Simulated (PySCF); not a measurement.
Partial charges of `C#C[C@@H]1COC[C@H](F)[SiH2]1`

Compound: C₆H₉FOSi.
Geometry (GFN2-xTB, Å), atoms numbered from 1 in this order:
```xyz
18
C6H9FOSi angstrom
C      3.407   -0.582    0.564
C      2.258   -0.667    0.238
C      0.871   -0.726   -0.154
C      0.580    0.338   -1.230
O     -0.761    0.347   -1.663
C     -1.673    0.905   -0.753
C     -1.947   -0.022    0.436
F     -2.816    0.624    1.307
Si    -0.309   -0.469    1.335
H      4.417   -0.525    0.843
H      0.682   -1.710   -0.599
H      0.866    1.331   -0.854
H      1.168    0.128   -2.129
H     -2.592    1.081   -1.321
H     -1.307    1.872   -0.376
H     -2.489   -0.907    0.084
H     -0.462   -1.693    2.119
H      0.100    0.682    2.141
```

Density: PBE0/pcSseg-1 (PySCF); schemes: Mulliken, IAO, Hirshfeld and ESP-fitted. Geometry: GFN2-xTB, one conformer, isolated molecule.

At which atom do the 4 schemes differ most?

At C3: from -0.579 (Mulliken) to 0.000 e (ESP-fitted), 0.579 e apart.

Which atoms carry the highest charge in the Mulliken, IAO, Hirshfeld and ESP-fitted schemes?

All schemes agree: Mulliken Si9 (+0.696); IAO Si9 (+0.759); Hirshfeld Si9 (+0.344); ESP-fitted Si9 (+0.341).

Which atoms carry the lowest charge in the Mulliken, IAO, Hirshfeld and ESP-fitted schemes?

The schemes don't all agree: Mulliken C3 (-0.579); IAO C3 (-0.411); Hirshfeld O5 (-0.138); ESP-fitted C1 (-0.411).

Tabulate the Mulliken, IAO, Hirshfeld and ESP-fitted charges.

In e:

| atom | environment | Mulliken | IAO | Hirshfeld | ESP-fitted |
| --- | --- | --- | --- | --- | --- |
| C1 | terminal alkyne carbon | -0.394 | -0.260 | -0.124 | -0.411 |
| C2 | alkyne carbon | +0.293 | -0.033 | -0.043 | -0.100 |
| C3 | sp3 carbon bound to silicon | -0.579 | -0.411 | -0.104 | 0.000 |
| C4 | sp3 carbon bound to oxygen | +0.132 | -0.042 | +0.008 | -0.059 |
| O5 | cyclic ether oxygen | -0.512 | -0.392 | -0.138 | -0.374 |
| C6 | sp3 carbon bound to oxygen | +0.046 | -0.065 | -0.009 | +0.011 |
| C7 | sp3 C–F carbon | -0.091 | -0.102 | -0.033 | +0.013 |
| F8 | alkyl fluorine | -0.339 | -0.328 | -0.122 | -0.241 |
| Si9 | SiH2 silicon | +0.696 | +0.759 | +0.344 | +0.341 |
| H10 | alkyne hydrogen | +0.040 | +0.202 | +0.090 | +0.303 |
| H11 | methine hydrogen | +0.181 | +0.175 | +0.054 | +0.115 |
| H12 | methylene hydrogen | +0.111 | +0.122 | +0.036 | +0.103 |
| H13 | methylene hydrogen | +0.138 | +0.161 | +0.050 | +0.133 |
| H14 | methylene hydrogen | +0.133 | +0.159 | +0.049 | +0.114 |
| H15 | methylene hydrogen | +0.108 | +0.120 | +0.035 | +0.074 |
| H16 | methine hydrogen | +0.132 | +0.146 | +0.040 | +0.102 |
| H17 | Si–H hydrogen | -0.058 | -0.106 | -0.067 | -0.080 |
| H18 | Si–H hydrogen | -0.038 | -0.104 | -0.066 | -0.044 |

Mean size of the charges over all atoms: Mulliken 0.224 e, IAO 0.205 e, ESP-fitted 0.146 e, Hirshfeld 0.078 e. Each set sums to the total charge, 0, to within 0.001 e. The ESP scheme fits charges at the nuclei, held to the total charge, to the electrostatic potential on points at 1.4 to 2.0 times the van der Waals radii. The IAO scheme counts the electrons in orthogonalised intrinsic atomic orbitals, a minimal basis polarised so that it spans the occupied orbitals exactly.

Sum the charges by element, for elements with more than one atom.

```
element  atoms  Mulliken     IAO  Hirshfeld  ESP-fitted
      C      6    -0.592  -0.913     -0.305      -0.546
      H      9    +0.747  +0.874     +0.222      +0.821
```

How many electrons does the Mulliken scheme count on C3?

Z − q = 6 − (-0.579) = 6.579.

How closely do the schemes follow one another over all atoms?

Correlation coefficient and root-mean-square difference: IAO with Hirshfeld 0.97, 0.164 e; Mulliken with IAO 0.92, 0.117 e; Mulliken with Hirshfeld 0.86, 0.211 e; Hirshfeld with ESP-fitted 0.85, 0.116 e; IAO with ESP-fitted 0.83, 0.153 e; Mulliken with ESP-fitted 0.72, 0.207 e.

Time and hardware: the PBE0/pcSseg-1 NMR shielding run behind this (18 atoms in its input) needed 1.8 min of wall time on one thread of Intel Xeon at 2.5 GHz, with a peak memory of 0.93 GiB. The host was shared with other jobs.
